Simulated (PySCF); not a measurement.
# Computed structure and properties of [No(H2O)]2+

System: [No(H2O)]2+ (singlet); start: template (C2v). Method: PySCF 2.14.0, RKS PBE0, No Stuttgart RSC 1997 with ECP60, O def2-SVP, H def2-SVP; non-relativistic Hamiltonian with scalar-relativistic core potentials where named; density fitting; no spin-orbit coupling.

Input of the relaxation:

```python
mol = gto.M(atom='''
No     0.00000     0.00000    -0.17185
O      0.00000     0.00000     2.40615
H      0.77000    -0.00000     2.99615
H     -0.77000     0.00000     2.99615''',
    basis={'No': 'Stuttgart RSC 1997', 'O': 'def2-SVP', 'H': 'def2-SVP'},
    ecp={'No': 'Stuttgart RSC 1997'},
    charge=2, spin=0)
mf = dft.RKS(mol, xc='PBE0')
mf.grids.atom_grid = (50, 194)  # f atoms: unpruned, at least (60, 302)
mf = mf.density_fit()  # fitting sets: No AutoAux, O def2-universal-JKFIT, H def2-universal-JKFIT
mf.conv_tol = 1e-08; mf.max_cycle = 55
mf.kernel(dm0)  # dm0: converged density of the start geometry
# quasi-Newton relaxation in Cartesian coordinates to a largest gradient under 0.00045 Eh/bohr, steps kept in the point group
```

Run from Python with OMP_NUM_THREADS=2; the lines above give its settings. Where DIIS fails, smearing, a level shift and second-order steps follow.
It took 39 s on 2 threads of Intel(R) Xeon(R) Platinum 8375C CPU @ 2.90GHz (Ice Lake), with other jobs on the host, from the converged density of the start.

Course of the relaxation:

```tsv
step	energy above end (eV)	largest force component within the symmetry (eV/Å)
0	0.2007	1.457
1	0.0928	0.952
2	0.0475	1.176
3	0.0042	0.248
4	0.0002	0.055
5	0.0000	0.007
6	0.0000	0.001
```

Relaxed geometry (C2v):

```xyz
4

No    0.0000    0.0000    0.0244
O     0.0000    0.0000    2.3319
H     0.7692    0.0000    2.9352
H    -0.7692    0.0000    2.9352
```

```
     contact      Å
No1–O2 (H2O)  2.308
```

On the finer grid (75, 302):

| Quantity | Value |
| --- | --- |
| HOMO | -20.17 eV |
| LUMO | -13.11 eV |
| Dipole about the centre of mass | 3.33 D |
| Set of Mulliken populations of No1 outside the core potential | s 4.07, p 12.03, d 10.13, f 14.00 |
| D3(BJ) dispersion energy (not in the energies) | -0.049 eV |

```csv
atom,Mulliken (e),Löwdin (e),spin (e)
No1,1.77,1.66,0.00
O2,-0.34,0.00,0.00
H3,0.28,0.17,0.00
H4,0.28,0.17,0.00
```

On the grid (50, 194), as all that follows. Harmonic modes: a minimum; lowest 360 cm⁻¹ (negative: unstable), highest 3755 cm⁻¹, zero-point energy 0.659 eV.

Taking off one H2O (charge 0, singlet; the rest: singlet) in vacuum, both parts rigid, costs 2.76 eV; the small basis without counterpoise inflates it. Parting with an electron moved from the ligand to the metal can be far cheaper, even downhill.

Rigid scan of H2O along the line from its metal:

(distance to O2 (Å), energy (eV)): (2.01, 0.572), (2.11, 0.217), (2.21, 0.047), (2.31, 0.000), (2.41, 0.035), (2.51, 0.121), (2.71, 0.373)

One start shape was tried, so this needn't be the lowest isomer.

No other spin state of this charge was computed.
